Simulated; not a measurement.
Born–Oppenheimer molecular dynamics of Cl2H4SSi (8 atoms, charge 0, multiplicity 1). It starts at the highest image of a converged band. Of that band: The profile has 2 maxima (images 1, 6) with wells between them (image 4): this band takes more than one step, which may be the mechanism or a detour left from its start path. Neighbouring images differ by up to 2.5 eV, so the band resolves the path poorly. A vibrational analysis at the climbing image gives one clearly imaginary mode, 1462i cm⁻¹: a first-order saddle point.

These are results of RKS BHLYP-D4/def2-SVP, not measurements.

```
ensemble                      : NVE (velocity Verlet)
time step                     : 0.5 fs
steps asked                   : 200
starting velocities drawn for : 100 K
seed                          : 10041
```

First frame:

```xyz
8
Properties=species:S:1:pos:R:3
Si 0.287 0.170 0.016
H -0.293 0.134 1.616
Cl 2.159 -0.476 -0.603
Cl -0.901 1.348 -1.183
H -0.410 -1.126 -0.087
S 1.202 2.172 1.059
H 2.274 1.580 1.611
H 0.182 0.993 1.690
```

Question: How far do the bonds stretch over the last three quarters of this one trajectory? (Pairs bonded in most of those frames.)

Answer: 
```json
{"bond": "Si1–H2", "mean (Å)": "1.478", "spread (Å)": "0.063", "shortest": "1.38", "longest": "1.59"}
{"bond": "Si1–Cl3", "mean (Å)": "2.078", "spread (Å)": "0.066", "shortest": "1.96", "longest": "2.17"}
{"bond": "Si1–Cl4", "mean (Å)": "2.091", "spread (Å)": "0.088", "shortest": "1.94", "longest": "2.21"}
{"bond": "Si1–H5", "mean (Å)": "1.475", "spread (Å)": "0.007", "shortest": "1.46", "longest": "1.49"}
{"bond": "S6–H7", "mean (Å)": "1.342", "spread (Å)": "0.016", "shortest": "1.32", "longest": "1.37"}
{"bond": "S6–H8", "mean (Å)": "1.384", "spread (Å)": "0.094", "shortest": "1.24", "longest": "1.52"}
```

Mean temperature of the second half: 2561 K. The conserved energy stayed within 0.41 meV per atom of its start (net change -0.11 meV per atom), so the integration is sound. The kinetic energy rose, since the run started high on the potential surface and went downhill. It ends in pieces (Cl2H2Si + H2S), so much of that is their flight and rotation, not heat. A run of 0.1 ps of so small a system gives no equilibrium averages. The orbitals stay closed-shell, which can raise the energy where a bond breaks towards radicals; this wasn't checked here.

Time of the run: 7 min on 2 threads of Arm Neoverse V1, on a shared host, peak memory 0.2 GiB.
